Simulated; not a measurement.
Results of a calculation; reference values are marked as such.
Og I, 118 electrons, occupied as [Rn] 5f14 6d10 7s2 7p6 (a chosen configuration; the ground configuration is not known). Code: a radial shooting solver on a logarithmic mesh with Libxc functionals. Model: scalar-relativistic Kohn-Sham, SCAN, spin-polarised, spherical densities, finite nucleus; meta-GGA in the generalised Kohn-Sham scheme; Fermi nuclear charge, rms radius 6.14 fm (estimated from 0.836 A^(1/3) + 0.57 fm).

Unscreened Slater integrals over Kohn-Sham orbitals (hartree). They are taken over the spin-up orbitals.

integral,value
"F0(7p,7p)",0.33665
"F2(7p,7p)",0.18295
"F0(7p,7s)",0.38926
"G1(7p,7s)",0.18561
"F0(7p,6d)",0.41259
"F2(7p,6d)",0.14033
"G1(7p,6d)",0.052848
"G3(7p,6d)",0.044694
"F0(7p,6p)",0.42428
"F2(7p,6p)",0.10649
"G0(7p,6p)",0.015466
"G2(7p,6p)",0.021971
"F0(7s,7s)",0.49688
"F0(7s,6d)",0.56224
"G2(7s,6d)",0.18068
"F0(7s,6p)",0.59454
"G1(7s,6p)",0.077793
"F0(6d,6d)",0.69332
"F2(6d,6d)",0.37546
"F4(6d,6d)",0.25599
"F0(6d,6p)",0.77137
"F2(6d,6p)",0.39618
"G1(6d,6p)",0.45607
"G3(6d,6p)",0.29096
"F0(6p,6p)",0.89596
"F2(6p,6p)",0.49409

The calculation behind this needed 0.49 s on one thread of Arm Neoverse N1. The host was shared with other jobs.
